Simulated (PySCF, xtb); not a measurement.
1,2-dichlorocyclobutene (C₄H₄Cl₂), SMILES C1(Cl)CCC=1Cl.

Harmonic wavenumbers (cm⁻¹) from GFN2-xTB (xtb) at its own minimum, in rising order: 145, 186, 257, 337, 425, 505, 516, 807, 941, 986, 992, 1036, 1094, 1111, 1165, 1190, 1227, 1438, 1453, 1664, 3002, 3017, 3018, 3019.

What does B3LYP-D3(BJ)/def2-SVP (PySCF) give at its own minimum? (An estimate is asked for; the answer gives what the named calculation found.)

150, 194, 235, 351, 510, 526, 546, 827, 899, 951, 1035, 1078, 1112, 1147, 1150, 1196, 1267, 1445, 1465, 1701, 3052, 3056, 3110, 3118. Paired by order, the mean absolute difference is 34 cm⁻¹ and the zero-point energies are 42.2 and 43.1 kcal/mol.
